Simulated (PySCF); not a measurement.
BCl2FH3N, neutral, multiplicity 1. Atoms are numbered in the order given.

```xyz
8

B      0.2192    -0.2338     0.0000
F      1.4189    -0.8828     0.0000
Cl    -0.1161     0.7095    -1.5492
Cl    -0.1161     0.7095     1.5492
N     -0.9176    -1.4248     0.0000
H     -1.8565    -1.0148     0.0000
H     -0.8195    -2.0110    -0.8365
H     -0.8195    -2.0110     0.8365
```
Charge 0, spin multiplicity 1.

Geometry: TPSSh-D3(BJ)/def2-SVP.

Computed with TDA-ωB97X/def2-SVPD run with PySCF 2.14.0.

Vertical excitations. The molecule is in vacuum. State labels are in the subgroup Cs.

| state | symmetry | energy (eV) | λ (nm) | f | main pairs |
|---|---|---|---|---|---|
| S1 | A" | 7.86 | 158 | 0.024 | HOMO→LUMO 90 % |
| S2 | A" | 8.24 | 150 | 0.004 | HOMO−1→LUMO 87 % |
| S3 | A' | 8.44 | 147 | 0.170 | HOMO−2→LUMO 87 % |
| S4 | A' | 8.63 | 144 | 0.096 | HOMO−3→LUMO 77 %, HOMO→LUMO+2 14 % |
| S5 | A" | 9.02 | 137 | 0.059 | HOMO→LUMO+1 30 %, HOMO→LUMO+5 27 %, HOMO→LUMO+3 13 %, HOMO−3→LUMO+4 8 % |
| S6 | A" | 9.31 | 133 | 0.005 | HOMO−1→LUMO+1 29 %, HOMO−1→LUMO+5 27 %, HOMO−2→LUMO+4 16 %, HOMO−1→LUMO+12 7 % |
| S7 | A' | 9.39 | 132 | 0.011 | HOMO→LUMO+4 49 %, HOMO−3→LUMO+1 17 %, HOMO−3→LUMO+5 11 % |
| S8 | A' | 9.43 | 131 | 0.023 | HOMO−1→LUMO+4 28 %, HOMO−2→LUMO+1 26 %, HOMO−2→LUMO+5 19 % |
| S9 | A" | 9.54 | 130 | 0.001 | HOMO→LUMO+1 39 %, HOMO→LUMO+3 37 %, HOMO→LUMO+5 7 % |
| S10 | A" | 9.63 | 129 | 0.021 | HOMO−4→LUMO 82 % |
| T1 | A" | 7.84 | 158 | 0 | HOMO→LUMO 89 % |
| T2 | A" | 8.19 | 151 | 0 | HOMO−1→LUMO 86 % |
| T3 | A' | 8.30 | 149 | 0 | HOMO−2→LUMO 83 % |
| T4 | A" | 8.49 | 146 | 0 | HOMO→LUMO+5 32 %, HOMO→LUMO+1 22 %, HOMO→LUMO+12 12 %, HOMO−3→LUMO+4 6 % |
Triplets are in the Tamm–Dancoff approximation.
